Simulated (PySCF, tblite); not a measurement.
Problem. What does the GFN2-xTB structure of `C/C=C\[P@]1(=N)C[C@H](C)C1` look like in three dimensions?

Solution. 
```
atom  x, y, z in Å
C1     2.907   -0.552    0.565
C2     2.570   -0.178   -0.835
C3     1.450    0.441   -1.179
P4     0.209    1.035    0.016
N5     0.394    2.418    0.709
C6    -0.540   -0.442    0.908
C7    -1.927   -0.020    0.377
C8    -2.807   -1.167   -0.088
C9    -1.455    0.932   -0.748
H10    3.890   -0.166    0.834
H11    2.163   -0.145    1.250
H12    2.938   -1.637    0.674
H13    3.299   -0.453   -1.590
H14    1.246    0.722   -2.206
H15    1.304    2.591    1.114
H16   -0.218   -1.399    0.498
H17   -0.453   -0.466    1.994
H18   -2.451    0.556    1.143
H19   -3.047   -1.825    0.746
H20   -2.300   -1.752   -0.854
H21   -3.738   -0.788   -0.505
H22   -1.988    1.878   -0.815
H23   -1.451    0.443   -1.723
```

Any rigid rotation of these coordinates is as good. Atoms count from 1 in this order. The C–P distances run from 1.822 Å (C3–P4, drawn single) to 1.881 Å (P4–C6, drawn single), a spread of 0.059 Å. The 5 C–C bonds span 1.325 Å (C2=C3, drawn double) to 1.548 Å (C7–C9, drawn single), a spread of 0.223 Å. The 4-membered ring P4–C6–C7–C9 has internal angles of 78.0° to 98.3° (sum 356°, against 360° for a flat polygon); it is puckered, 0.11 Å rms from its mean plane, widest ring torsion 17°. P4 (phosphorus bonded to 3 C and N) has angles from 78.0° to 122.3°.

Bonds between heavy atoms (Å): C1–C2 1.488, C2=C3 1.325, C3–P4 1.822, P4=N5 1.558, P4–C6 1.881, C6–C7 1.544, C7–C8 1.518, C7–C9 1.548, P4–C9 1.834.

Structure optimised with GFN2-xTB, isolated species.

Point group: C1 (no symmetry element, even within 0.4 Å). Its GFN2-xTB frequencies are all real (lowest 34 cm⁻¹). The numbers are those of one conformer (C2–C3–P4–N5 84°, C3–P4–C6–C7 -121°, P4–C6–C7–C8 139°, C6–C7–C9–P4 -17°, C3–P4–C9–C7 121°). 3 starts were optimised and ended at 0.00, 1.34 and 3.13 kcal/mol (GFN2-xTB); the lowest of these is shown.

The numbers are calculated, not measured.

Timing: one of the runs behind this, the PBE0/pcSseg-1 NMR shielding run (23 atoms in its input), took 2.3 min (wall time) on one thread (processor not recorded).
